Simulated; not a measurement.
Input (X2C-CCSD(T)/cc-pVTZ-DK):

Input:
```yaml
crystal:
  periodic: [false, false, false]
  atoms:
    - {symbol: C, position_ang: [-2.03547556, 0.94955622, 0.71038592]}
    - {symbol: C, position_ang: [-0.90105500, -0.06931218, 0.59700011]}
    - {symbol: C, position_ang: [-1.40801579, -1.36764907, -0.03507420]}
    - {symbol: C, position_ang: [0.27823015, 0.53577642, -0.17267887]}
    - {symbol: C, position_ang: [1.51620223, -0.33898805, -0.21774298]}
    - {symbol: O, position_ang: [2.56000232, 0.41141247, -0.83792778]}
    - {symbol: H, position_ang: [-2.41792305, 1.21308519, -0.27958611]}
    - {symbol: H, position_ang: [-1.69666404, 1.86910913, 1.19169335]}
    - {symbol: H, position_ang: [-2.86817573, 0.55016869, 1.29295441]}
    - {symbol: H, position_ang: [-0.55537761, -0.30021669, 1.61213747]}
    - {symbol: H, position_ang: [-2.27217484, -1.75345977, 0.50955945]}
    - {symbol: H, position_ang: [-1.71679935, -1.19598663, -1.07023674]}
    - {symbol: H, position_ang: [-0.64668718, -2.14879443, -0.03953189]}
    - {symbol: H, position_ang: [-0.03040691, 0.76416450, -1.19804411]}
    - {symbol: H, position_ang: [0.56082980, 1.48654128, 0.28768705]}
    - {symbol: H, position_ang: [1.80252784, -0.62818616, 0.80260964]}
    - {symbol: H, position_ang: [1.32152264, -1.25712694, -0.78288409]}
    - {symbol: H, position_ang: [3.33999389, -0.14689819, -0.91427607]}
basis:
  gaussian:
    orbitals: cc-pVTZ-DK
magnetization: {spin_polarized: false}
correlation: {method: ccsd_t, electrons: outside_noble_gas}
```

Output:

```
Functional definition: HF
integrals: 4.14 GiB planned
1963 factors; integrals over basis functions are off by at most 9.9e-4 eV
1.90 GiB of device memory are held for the factors and their scratch space
mean field: 2.08 GiB planned
mean field evaluation 1: about -7380.0501 eV, gradient 4.5e1 eV
mean field evaluation 2: about -7380.3390 eV, gradient 4.5e1 eV
mean field evaluation 4: about -7385.3266 eV, gradient 5.0e0 eV
mean field evaluation 8: about -7385.3998 eV, gradient 2.5e-1 eV
mean field evaluation 16: about -7380.0497 eV, gradient 4.5e1 eV
mean field -7385.40004661 eV, -271.4084457091 hartree, gradient 2.8e-6 eV, S^2 0.000000; 0 other end points of the search recorded, 0 dependent functions left out
6 core orbitals not correlated
reference -7385.40004661 eV, -271.4084457091 hartree; 19, 19 occupied and 323, 323 virtual orbitals, 1963 factors
second order -30.70157904 eV of doubles, -0.00000000 eV of singles
coupled cluster: 25.82 GiB planned
cycle   1  -31.46690098 eV  change   -7.7e-1 eV  update   1.0e-1
cycle   2  -32.17675060 eV  change   -7.1e-1 eV  update   2.8e-2
cycle   3  -32.28989012 eV  change   -1.1e-1 eV  update   1.2e-2
cycle   4  -32.28506554 eV  change    4.8e-3 eV  update   2.5e-3
cycle   5  -32.28595698 eV  change   -8.9e-4 eV  update   9.4e-4
cycle   6  -32.28642200 eV  change   -4.7e-4 eV  update   2.5e-4
cycle   7  -32.28635170 eV  change    7.0e-5 eV  update   9.9e-5
cycle   8  -32.28633909 eV  change    1.3e-5 eV  update   3.5e-5
perturbative correction -1.23869699 eV, -0.0455212746 hartree
Total energy: -7418.92508269 eV, -272.6404680610 hartree
Relativity: scalar
```
